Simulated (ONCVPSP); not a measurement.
What one change does to a pseudopotential (Fr, ONCV)

francium (Fr), optimised norm-conserving Vanderbilt (ONCV), made with ONCVPSP 4.0.1 (LDA (Perdew-Wang 92), scalar-relativistic). Core [Xe] 4f14 5d10, reference 6s2 6p6 7s0.5 (charge +0.5). Waves: 6s+7s: rc 2.65 bohr, ncon 3, nbas 6, qcut 3.9 1/bohr, 2 projectors; 6p: rc 2.25 bohr, ncon 3, nbas 8, qcut 3.4 1/bohr, 1 projector; d scattering state at 0.02 Ha: rc 2.90 bohr, ncon 4, nbas 8, qcut 3.4 1/bohr, 2 projectors, debl 2.7 Ha. Local part: polynomial inside 1.80 bohr (lpopt 5, dvloc0 0 Ha). Core correction: polynomial model core, fcfact 0.15.

In the d channel the program set the typed energies aside and used 0.050, 2.750 Ha.

All-electron outer shells of the reference configuration (LDA (PZ), scalar-relativistic, ld1.x):

```
shell  level (eV)  outermost node (bohr)  outermost maximum (bohr)
   6s      -31.22                   0.88                      1.58
   6p      -14.84                   1.01                      1.93
   7s       -4.19                   2.11                      4.30
```

Change: local potential polynomial inside 1.90 bohr (lpopt 5, dvloc0 0 Ha).

Cutoffs: the cutoffs (Ha) at which the residual kinetic energy of the hardest occupied pseudo-wave falls to 1 and 0.1 mHa per electron; they do not see the model core or the augmentation charge, which bear on the density cutoff. Errors are all-electron minus pseudo energies relative to the spin-unpolarised reference configuration.

Problem. Predict the effect on cutoff, ghosts and configuration errors.

Solution. The potential gets neither clearly harder nor softer (7.2 Ha and 43 Ha → 7.2 Ha and 43 Ha); the lowest positive-energy flag moves from s at 16.6 eV to s at 31.1 eV; of the 4 tests that both files solve, the error grows in 0 and shrinks in 1 by more than 15 % and 0.3 meV (median size 0.4 → 0.4 meV); neither file shows a bound ghost.

```tsv
quantity	base	changed
cutoff, loose	7.2 Ha	7.2 Ha
cutoff, tight	43 Ha	43 Ha
bound ghosts	none	none
GHOST(+) flags under 300 eV	s at 16.6 eV, d at 123.3 eV	s at 31.1 eV
error for 6s2 6p6 7s1, meV [ΔE -1.63 eV]	0.0	0.0
error for 6s2 6p6 7s0, meV [ΔE 2.56 eV]	-0.2	-0.2
error for 6s2 6p6 7s0 7p1, meV [ΔE 0.10 eV]	+22	+18
error for 6s2 6p6 6d0.5 7s0.5, meV [ΔE -0.63 eV]	-0.5	-0.5
s: phases at 2.70 bohr within 0.05 rad from the reference energy up to (Ha; the scan ends near 5)	0.4	0.7
p: phases at 2.28 bohr within 0.05 rad from the reference energy up to (Ha; the scan ends near 5)	0.2	0.4
d: phases at 2.95 bohr within 0.05 rad from the reference energy up to (Ha; the scan ends near 5)	n/a	n/a
rms error of d²Exc/dni dnj with the model core, mHa	0.26	0.26
```

Cost: of two timed runs behind this, the shorter needed 5.6 s of wall time and the longer 5.7 s, on one thread (processor not recorded).
